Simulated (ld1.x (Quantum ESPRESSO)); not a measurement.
**lawrencium TM: all-electron and pseudo phase curves**

lawrencium, norm-conserving Troullier–Martins (Kleinman–Bylander form), made with ld1.x (Quantum ESPRESSO) 7.5 (BLYP, scalar-relativistic). Core [Rn], reference 5f14 6d0 7s1.5 7p1.5. Waves: 7s (bound): rc 3.00 bohr; 7p (bound): rc 4.20 bohr; 5f (bound): rc 0.95 bohr; 6d (bound, empty): rc 2.00 bohr. Local part: the d channel. Core correction: a·sin(br)/r model core inside 0.80 bohr.

The phase is arctan(r·u′/u) with u = r·R(r), unwrapped; energies in Ry, scanned from -3 to 5 Ry. A pole is an energy at which the radial function vanishes at the test radius. The pseudo phase is shifted by a multiple of π to meet the all-electron one at the reference energy, and phase errors are pseudo minus all-electron; the curves can meet again beyond the range given. Levels narrower than the energy grid can be missing from the lists of poles.

Task: For each channel, where are the poles, and over which energies does the pseudopotential scatter like the atom?

Result:

```json
{"channel": "s", "radius (bohr)": "4.52", "reference energy (Ry)": "-0.52", "poles, all-electron": "-0.29, 2.32", "poles, pseudo": "-0.36, -0.26, 2.36", "unbroken range about the reference energy with phases within 0.05 rad": "below -0.4", "phase error 1 Ry above the reference energy (rad)": "-3.101"}
{"channel": "p", "radius (bohr)": "4.52", "reference energy (Ry)": "-0.15", "poles, all-electron": "-2.43, 0.52, 3.48", "poles, pseudo": "0.22, 0.67, 3.59", "unbroken range about the reference energy with phases within 0.05 rad": "-2.4 to 0.1", "phase error 1 Ry above the reference energy (rad)": "-3.096"}
{"channel": "d", "radius (bohr)": "4.52", "reference energy (Ry)": "-0.26", "poles, all-electron": "-0.15, 1.83", "poles, pseudo": "-0.15, 1.82", "unbroken range about the reference energy with phases within 0.05 rad": "below 3.0", "phase error 1 Ry above the reference energy (rad)": "-0.011"}
{"channel": "f", "radius (bohr)": "4.52", "reference energy (Ry)": "-1.10", "poles, all-electron": "-1.11, 1.35, 3.84", "poles, pseudo": "-1.11, 1.38, 4.06", "unbroken range about the reference energy with phases within 0.05 rad": "below 2.0", "phase error 1 Ry above the reference energy (rad)": "+0.001"}
```

Phases in the p channel:

```
E (Ry)  all-electron   pseudo
 -3.00         1.435   -1.706
 -2.76         1.428   -1.713
 -2.52         1.417   -1.721
 -2.28        -1.727   -1.730
 -2.04        -1.739   -1.741
 -1.80        -1.753   -1.755
 -1.56        -1.771   -1.772
 -1.32        -1.794   -1.796
 -1.08        -1.829   -1.831
 -0.84        -1.884   -1.887
 -0.60        -1.992   -1.997
 -0.36        -2.305   -2.311
 -0.12        -3.648   -3.649
  0.12        -4.447   -4.489
  0.36        -4.644   -7.675
  0.60        -4.738   -7.831
  0.84        -4.807   -7.903
  1.08        -4.879   -7.964
  1.32        -4.983   -8.033
  1.56        -5.214   -8.144
  1.80        -6.115   -8.417
  2.04        -7.293   -9.545
  2.28        -7.589  -10.530
  2.52        -7.700  -10.767
  2.76        -7.760  -10.863
  3.00        -7.800  -10.917
  3.24        -7.829  -10.954
  3.48        -7.854  -10.983
  3.72        -7.876  -11.009
  3.96        -7.899  -11.035
  4.20        -7.924  -11.063
  4.44        -7.954  -11.099
  4.68        -7.995  -11.153
  4.92        -8.064  -11.261
```

The run behind this took 8.6 s (wall time) on one thread (processor not recorded).
